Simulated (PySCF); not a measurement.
# Does the structure fit the spectrum?

A compound C4H10O2Si gives the data below (simulated from a calculation) and was assigned the structure `CCCC(=O)O[SiH3]`.

$^{13}$C{$^{1}$H} NMR (computed): δ 165.3 (CH), 0.3 (CH3, 3C).

$^{1}$H NMR (600 MHz, computed): δ 8.09 (s, 1H), 0.34 (s, 9H).

PySCF 2.14.0 with density-fitted response routines calculation with GFN2-xTB geometry and σ from GIAO-PBE0/pcSseg-1; one averaged value for each set of equivalent atoms, single conformer, relativity neglected, no solvent.

Scale: $^{1}$H (31.72 ppm), $^{13}$C (186.93 ppm) vs TMS (reference shieldings calculated alike).

Q: Compare with the shifts computed for the proposed structure, pairing carbons in order of shift.

A: Atoms are numbered as in `[CH3:1][CH2:2][CH2:3][C:4](=[O:5])[O:6][SiH3:7]`; H(Xn) means a hydrogen on atom n.

| atom | computed for proposal | given list | difference |
| --- | --- | --- | --- |
| C4 | 180.0 | 165.3 | +14.7 |
| C3 | 41.1 | 0.3 | +40.8 |
| C2 | 22.0 | 0.3 | +21.7 |
| C1 | 15.7 | 0.3 | +15.4 |

The rms difference is 25.5 ppm and the largest +40.8 ppm at C3 (sp3 CH2 α to a carbonyl). The proposal also would give 4 carbon signals, not 2. The carbon types in order of shift don't match either: C, CH2, CH2, CH3 for the proposal against CH, CH3, CH3, CH3 in the data. The proposal doesn't fit.

Q: Which isomer fits?

A: `C[Si](C)(C)OC=O`.

- Carbon types of the structure: 1 × CH, 3 × CH3, which accounts for all hydrogens.
- δC 165.3: carbonyl carbon.
- δC 0.3: methyl carbon bonded to Si; an electropositive neighbour leaves it electron-rich and shielded.
- δH 8.09: hydrogen on a carbonyl carbon.
- δH 0.34: hydrogen on a methyl carbon bonded to Si; an electropositive neighbour shields it, as in TMS itself.

Other isomers checked: CCC(=O)OC[SiH3] (rms 34.0 ppm); CC(C)OC(=O)[SiH3] (rms 39.5 ppm).

The shifts were computed for this structure.

Shifts are as computed. Against solution values, carbons near 30 ppm lie about +3 ppm off and those near 130 ppm about +5 ppm (rms about the fit 2.1 ppm; single classes can miss by 10 ppm). Of 1328 compounds with measured shifts, 309 miss one by over three times the rms of a fit or turn the order of signals round; such compounds aren't used in these exercises. Signals without a measured value on file couldn't be tested in this way; 1H shifts scatter by 0.2 ppm about their fit, and single ones miss by 0.5 ppm. No couplings were computed; multiplicities are counted from neighbouring protons, with m where these are inequivalent, close in shift, in a saturated or five-membered ring or joined by F or P, and br s for small geminal =CH2 splittings.

Run times: 4 timed runs behind this (PBE0/pcSseg-1 NMR shielding; inputs of 17 atoms) needed 22 to 44 s of wall time each, on one thread of various Arm Neoverse processors (where recorded). Some hosts were shared, so the times are rough.
